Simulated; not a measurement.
The same redistribution along the group F, Cl, Br, I.

Isolated molecules relaxed with PBE0-D4/def2-TZVP; ΔE leaves out vibrations. CCSD(T)/CBS is the MP2 limit (def2-TZVPP, def2-QZVPP) plus CCSD(T) − MP2 in def2-TZVPP, frozen cores. Functionals use def2-TZVPP. def2 core potentials past Kr. For Br, Ge, I outer-core shells are correlated without core-valence functions, which leaves a few kJ/mol of doubt a bond. Scalar relativity is left out up to krypton. Each species was taken in one conformer, which may not be the lowest.

```tsv
reaction	PBE0-D4 (kJ/mol)	ωB97M-V (kJ/mol)	PBE-D4 (kJ/mol)	CCSD(T)/CBS(def2) (kJ/mol)
`C[SiH](O)F` + `[OH][GeH2][SiH2][SiH3]` → `C[SiH](O)[GeH2][OH]` + `F[SiH2][SiH3]`	58	57	56	57
`C[SiH](O)Cl` + `[OH][GeH2][SiH2][SiH3]` → `C[SiH](O)[GeH2][OH]` + `[SiH3][SiH2]Cl`	41	40	40	40
`C[SiH](O)Br` + `[OH][GeH2][SiH2][SiH3]` → `C[SiH](O)[GeH2][OH]` + `[SiH3][SiH2]Br`	36	35	36	35
`C[SiH](O)I` + `[OH][GeH2][SiH2][SiH3]` → `C[SiH](O)[GeH2][OH]` + `[SiH3][SiH2]I`	29	28	29	27
```

Largest T1 diagnostic: 0.013, for `[OH][GeH2][SiH2][SiH3]`.

Wall-clock times of runs on species here: PBE0-D4/def2-TZVP vibrational analysis (8 runs), 40 s to 3.4 min each. They ran on 2 to 4 threads of AMD EPYC 9R45 or Arm Neoverse V1 (where recorded). Some shared hosts; development build.
